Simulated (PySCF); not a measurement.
## Ionisation energy of Po⁴⁷⁺ by level of theory

Po⁴⁷⁺ [Kr] 4d1 (2D) → Po⁴⁸⁺ [Kr] (1S), as a difference of total energies. All numbers are calculated (PySCF 2.14, scalar relativity by spin-free X2C-1e, in an uncontracted even-tempered set (18 s from 5.6 bohr⁻², ratio 2.5; 14 p from 7.3 bohr⁻², ratio 2.5; 8 d from 7.3 bohr⁻², ratio 2.5; 4 f from 30 bohr⁻², ratio 2.7; 3 g from 45 bohr⁻², ratio 2.7)). The calculations carry no spin-orbit coupling.

```csv
method,ionisation energy (eV)
UHF,2457.8
TPSS,2460.7
TPSSh,2460.6
```

Breit and QED terms and the two-electron picture change are absent.

The reference lies between the lowest fine-structure levels, while these numbers refer to the centres of the terms.

For comparison: 2480 ± 4 eV (theoretical estimate listed by NIST; NIST Atomic Spectra Database, ionization energies).
